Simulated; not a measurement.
Basis sets compared for [W(SiF3)(CO)5]- (SiWC₅O₅F₃⁻). Charge -1, multiplicity 1. Geometry r2SCAN-D4/def2-SVP. The program on 4 threads of Intel Xeon on a shared host; times are rough, and most runs start from earlier orbitals.

Cartesian coordinates in Å:
```
W 0.5638 0.1961 -0.0696
Si -1.8534 -0.6284 0.2301
F -2.0790 -2.2581 0.2241
F -2.9606 -0.1557 -0.8907
F -2.6264 -0.2100 1.6204
C 2.4735 0.8237 -0.3089
O 3.5734 1.1797 -0.4467
C -0.1917 1.4766 -1.4879
O -0.6583 2.1828 -2.2784
C 1.0438 -1.1738 1.3826
O 1.2737 -1.9553 2.2068
C 0.7143 -1.2770 -1.4921
O 0.7563 -2.1176 -2.2886
C 0.1290 1.5774 1.3876
O -0.1583 2.3396 2.2112
```

In the def2 sets W takes a core potential; there is no spin–orbit coupling.

| level | functions | energy (Eh) | HOMO (eV) | LUMO (eV) | wall time |
| --- | --- | --- | --- | --- | --- |
| PBE-D4/def2-SVPD | 343 | -1221.5841 | -2.31 | 0.97 | 19 s |
| PBE0-D4/def2-SVPD | 343 | -1221.4948 | -3.18 | 1.82 | 38 s |

**Question.** Estimate the rows for PBE-D4/def2-TZVPD (with forces), PBE0-D4/def2-TZVPD.

**Answer.** 
```tsv
level	functions	energy (Eh)	HOMO (eV)	LUMO (eV)	wall time
PBE-D4/def2-TZVPD (with forces)	591	-1222.6872	-2.20	1.07	50 s
PBE0-D4/def2-TZVPD	591	-1222.6051	-3.06	1.92	1.7 min
```
